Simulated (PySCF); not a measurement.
Computed IR spectrum (relative IR intensity) of a molecule C4H8O2. Geometry: ωB97X-D3(BJ)/def2-SVP. The conformer computed is not the molecule's most stable one; other conformers were not sampled. Method: ωB97X-D3(BJ)/def2-SVP (PySCF). Frequencies are harmonic and unscaled.

```csv
ν (cm⁻¹),relative intensity
107,11
913,17
931,44
1214,12
1234,100
1264,14
1301,67
1416,2.2
1424,19
1499,2.8
1506,2.5
3022,31
3039,92
3125,66
3127,19
```

Q: Pick the molecule that these values belong to.
A. CCOCC=O
B. C1COCCO1
C. COC1COC1
D. OCC1COC1

A: B, C1COCCO1: 1,4-dioxane, here in the twist-boat conformer (D2, no centre of inversion). The real molecule takes the centrosymmetric chair, whose IR spectrum differs from this one.
